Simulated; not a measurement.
## What a proton shuttle does

CH₆Si ([CH3][SiH3]) + NH₃ → CH₇NSi ([CH3][SiH2][NH2]) + H₂ (links in brackets), a four-centre ligand exchange, has a barrier of 194.9 kJ/mol above its start structure and a step energy of -19.8 kJ/mol. One HF is now added to the ring of the saddle, taking the hydrogen and handing on one of its own. Gas-phase electronic energies, without zero-point energy, by CCSD(T) at an estimated basis limit (MP2 extrapolated from triple and quadruple zeta, plus CCSD(T) − MP2 in triple zeta); the program, def2-TZVPP and QZVPP, frozen cores, on PBE0-D4/def2-TZVP structures. Extrapolation: Hartree–Fock as exp(−7.88 √X), correlation as X^−2.97. Each barrier counts from its own start structure, which holds all the molecules, is reached by relaxing down from the saddle and may not be the deepest complex; no counterpoise correction.

What are the barrier and the step energy with the shuttle? (Judge from chemistry; the value comes from the calculation.)

By the calculation: Barrier 152.6 kJ/mol, 42.3 kJ/mol lower than without; step energy -11.6 kJ/mol, both from the start structure. Counted from all the molecules apart, the saddle lies at 88.9 kJ/mol with the shuttle and at 185.4 kJ/mol without; the start well goes from -9.5 to -63.7 kJ/mol. At the saddle the angle at each passing proton is N–H···H 137° without the shuttle, against N–H···F 154° and F–H···H 167° with it. Bringing in the extra molecule costs entropy, which these electronic energies leave out.

No T1 diagnostic of these runs exceeds 0.012.

For scale, one of the runs: CCSD(T)/def2-TZVPP, 275 basis functions, launched by `dft run in.yaml --threads 8 --pin off --events-out ev --progress --plain --max-ram 19148MiB`. Hardware: 8 CPU threads of an Arm Neoverse V2, shared host. Wall time 120 s; peak host memory 7.7 GiB.
